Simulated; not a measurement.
trans-TcCl(PEt3)(CO)4 (C10H15ClO4PTc), 32 atoms. Hardware: 2 threads of AMD EPYC 7R13 on a shared host and a share (18 GiB) of an NVIDIA H100 80GB HBM3.

In the def2 sets Tc takes a core potential; there is no spin–orbit coupling. Correlated methods freeze 24 core orbitals; core or outer-core shells of Tc are correlated, in sets that lack core-valence functions. Single mean-field runs in def2-TZVP are fitted with def2-universal-jkfit.

Question: How many basis functions does each of these runs have, and roughly what does it cost? HSE06-D4/def2-TZVP, charge 0 singlet, energy, from earlier orbitals; r2SCAN-D4/def2-SVP, charge 0 singlet, relaxation, 16 steps; MP2/def2-SVP, charge 0 singlet, energy, from earlier orbitals; PBE-D4/def2-SVP, charge 0 singlet, energy, from earlier orbitals; r2SCAN-D4/def2-TZVP, charge 0 singlet, energy, from earlier orbitals; PBE-D4/def2-TZVP, charge 0 singlet, energy and forces, from earlier orbitals; RPA@PBE/def2-SVP, charge 0 singlet, energy, from earlier orbitals; PBE0-D4/def2-SVP, charge 0 singlet, energy, from earlier orbitals; PBE0-D4/def2-TZVP, charge 0 singlet, energy, from earlier orbitals.

Answer: Other jobs shared the machine, so times can vary by a factor of up to 3.

```tsv
run	functions	fitting or Cholesky vectors	wall time	peak host memory (GiB)
PBE-D4/def2-SVP, charge 0 singlet, energy, from earlier orbitals	338	3746	2.8 s	1
PBE0-D4/def2-TZVP, charge 0 singlet, energy, from earlier orbitals	638	1839	3.2 s	1
MP2/def2-SVP, charge 0 singlet, energy, from earlier orbitals	338	3405	3.3 s	0.97
PBE0-D4/def2-SVP, charge 0 singlet, energy, from earlier orbitals	338	3796	3.7 s	1
r2SCAN-D4/def2-TZVP, charge 0 singlet, energy, from earlier orbitals	638	1839	4.2 s	1.1
PBE-D4/def2-TZVP, charge 0 singlet, energy and forces, from earlier orbitals	638	1839	4.7 s	1.1
HSE06-D4/def2-TZVP, charge 0 singlet, energy, from earlier orbitals	638	1839	5 s	1
RPA@PBE/def2-SVP, charge 0 singlet, energy, from earlier orbitals	338	3405	6 s	1.8
r2SCAN-D4/def2-SVP, charge 0 singlet, relaxation, 16 steps	338	3746	60 s	1.1
```
